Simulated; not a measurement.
Th29+, configuration [Kr] 4d10 4f14 5s1 (the NIST ground configuration).

Method: scalar-relativistic Kohn-Sham, PBE, spin-unpolarised, spherical densities, point nucleus; computed with a radial shooting solver on a logarithmic mesh with Libxc functionals.

Energy parts (eV):
total: -709557.55
kinetic: 829488.03
electron-nucleus: -1741110.87
Hartree: 213577.65
exchange-correlation: -11512.36

Orbitals (lengths in bohr, moments of r in powers of bohr; r(max) is where P^2 peaks):
orbital,occ.,eigenvalue (eV),r(max)
1s,2,-110891.2,0.008436
2s,2,-21221.48,0.04990
2p,6,-17883.48,0.04242
3s,2,-5903.846,0.1410
3p,6,-4971.469,0.1432
3d,10,-4140.633,0.1169
4s,2,-2049.386,0.3134
4p,6,-1741.351,0.3335
4d,10,-1424.004,0.3357
4f,14,-1085.813,0.2907
5s,1,-971.6515,0.6263

The highest occupied level is 5s at -971.65 eV. For comparison, the ionisation energy in NIST's Atomic Spectra Database is 1010 eV (theoretical). In exact Kohn-Sham theory the highest level is minus the ionisation energy, but local and semilocal functionals leave it too shallow, through self-interaction and a potential that decays too fast; potentials with the right tail come closer. The density falls to 0.001 e/bohr^3 at r = 1.30 bohr. Summed over all electrons, <r^2> = 5.572 bohr^2, which gives a Langevin (diamagnetic) susceptibility term of -4.41 x 10^-6 cm^3/mol.

Beside tabulated values, note that spin-unpolarised runs miss the spin-polarisation part of the exchange energy of open shells, and scalar-relativistic runs lack spin-orbit coupling.

Run time: the run behind this took 0.14 s of wall time on one thread (processor not recorded).
